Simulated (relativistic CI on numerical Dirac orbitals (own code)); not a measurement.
Slater and spin-orbit integrals, Rn XXXIII

Method of calculation: Dirac-Coulomb-Breit CI, KLI orbitals optimised for each configuration, a model potential for QED, unscaled Slater integrals (own radial code, finite nucleus).

Slater integrals F^k, G^k are unscaled and averaged over j, outside the closed core [Ar] 3d10 4p6 4d10; ζ comes from projecting the Hamiltonian with its Breit term on Σ l·s of the shell.

- 4s²4f⁸: F^2(4f,4f) = 291290, F^4(4f,4f) = 189640, F^6(4f,4f) = 138600, ζ(4f) = 19171 cm⁻¹; <r>(4f) = 0.359, <r^2>(4f) = 0.1479 (bohr units).
- 4s²4f⁷5s: F^2(4f,4f) = 293860, F^4(4f,4f) = 191420, F^6(4f,4f) = 139940, ζ(4f) = 19554, G^3(4f,5s) = 40409 cm⁻¹; <r>(4f) = 0.3563, <r^2>(4f) = 0.1457, <r>(5s) = 0.6438, <r^2>(5s) = 0.4621 (bohr units).
- 4s²4f⁶5s²: F^2(4f,4f) = 296610, F^4(4f,4f) = 193330, F^6(4f,4f) = 141370, ζ(4f) = 19940 cm⁻¹; <r>(4f) = 0.3535, <r^2>(4f) = 0.1433 (bohr units).

Averages of the first 6 configurations, taken without configuration mixing, which lowers the lowest level and can move excited configurations by several eV; other configurations of the list can lie among them:

```tsv
Configuration	Parity	States	Average energy above the lowest level (eV)
4s²4f⁸	even	3003	34.0
4s²4f⁷5s	odd	6864	222.4
4s²4f⁶5s²	even	3003	423.2
4s4f⁹	odd	4004	911.5
4f¹⁰	even	1001	1792.0
4f⁹5s	odd	4004	1982.2
```

Run time: the calculation behind this needed 0.9 s on one thread (processor not recorded).
